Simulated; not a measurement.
Problem. The mean radii <r> (bohr) of the occupied orbitals of an atom or ion are listed with their occupations. All-electron calculation, Dirac Kohn-Sham, PBE, spin-unpolarised, spherical densities, point nucleus. Program: a radial shooting solver on a logarithmic mesh with Libxc functionals.

| orbital | occ. | <r> |
|---|---|---|
| 1s1/2 | 2 | 0.009718 |
| 2s1/2 | 2 | 0.03995 |
| 2p1/2 | 2 | 0.03114 |
| 2p3/2 | 4 | 0.04462 |
| 3s1/2 | 2 | 0.1062 |
| 3p1/2 | 2 | 0.09848 |
| 3p3/2 | 4 | 0.1225 |
| 3d3/2 | 4 | 0.1044 |
| 3d5/2 | 6 | 0.1109 |
| 4s1/2 | 2 | 0.2281 |
| 4p1/2 | 2 | 0.2243 |
| 4p3/2 | 4 | 0.2682 |
| 4d3/2 | 4 | 0.2596 |
| 4d5/2 | 6 | 0.2711 |
| 4f5/2 | 6 | 0.2504 |
| 4f7/2 | 8 | 0.2558 |
| 5s1/2 | 2 | 0.4519 |
| 5p1/2 | 2 | 0.4606 |
| 5p3/2 | 4 | 0.5468 |
| 5d3/2 | 4 | 0.5785 |
| 5d5/2 | 6 | 0.6042 |
| 6s1/2 | 2 | 0.9260 |
| 6p1/2 | 2 | 0.9929 |
| 5f5/2 | 6 | 0.7034 |
| 5f7/2 | 8 | 0.7205 |
| 6p3/2 | 4 | 1.233 |
| 6d3/2 | 4 | 1.668 |
| 7s1/2 | 2 | 2.444 |
| 6d5/2 | 6 | 1.829 |

Name the element and its charge. Open shells, if any, fill j = l - 1/2 first.

Solution. Z = 112, copernicium, charge 0: Cn in [Rn] 5f14 6d10 7s2. The 1s radius gives Z: for a bare nucleus <r> = (2 gamma + 1)/(2Z) with gamma = sqrt(1 - (Z/c)^2), 0.009609 bohr for Z = 112, and screening makes it slightly larger (0.009718 here). The occupations add up to 112, and the charge is Z minus that.

Run time: the calculation behind this took 0.26 s of wall time on one thread (processor not recorded).
